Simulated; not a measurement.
Sg3+, configuration [Rn] 5f14 6d3 (the NIST ground configuration). Method: scalar-relativistic Kohn-Sham, Wu-Cohen GGA, spin-unpolarised, spherical densities, point nucleus; computed with a radial shooting solver on a logarithmic mesh with Libxc functionals.

Normalised radial functions P(r) = r R(r), r in bohr:

r,5p,5d
0.0006416,0.0053,0.0000
0.0008696,0.0085,0.0000
0.001169,0.0134,0.0001
0.001584,0.0213,0.0002
0.002147,0.0337,0.0004
0.00291,0.0531,0.0010
0.003913,0.0817,0.0021
0.005303,0.1251,0.0045
0.007187,0.1871,0.0098
0.00974,0.2695,0.0207
0.0132,0.3671,0.0428
0.01775,0.4564,0.0838
0.02405,0.4969,0.1586
0.0326,0.4137,0.2781
0.04418,0.1420,0.4364
0.0594,-0.2758,0.5771
0.0805,-0.6381,0.5841
0.1091,-0.5498,0.2975
0.1479,0.1456,-0.2850
0.2004,0.8818,-0.7964
0.2694,0.7008,-0.6657
0.3651,-0.5062,0.2464
0.4948,-1.5185,1.2219
0.6707,-1.3790,1.4111
0.9017,-0.6596,0.9085
1.222,-0.1656,0.3475
1.656,-0.0204,0.0769
2.245,-0.0010,0.0088
3.042,0.0000,0.0004
4.09,0.0000,0.0000
5.543,0.0000,0.0000

5p: eigenvalue -399.94 eV, 3 radial nodes at r = 0.0492, 0.140, 0.326 bohr, <r> = 0.579 bohr, 90 % of the charge inside 0.821 bohr. 5d: eigenvalue -221.18 eV, 2 radial nodes at r = 0.129, 0.341 bohr, <r> = 0.662 bohr, 90 % of the charge inside 0.957 bohr.

The calculation behind this needed 0.29 s (wall time) on one thread (processor not recorded).
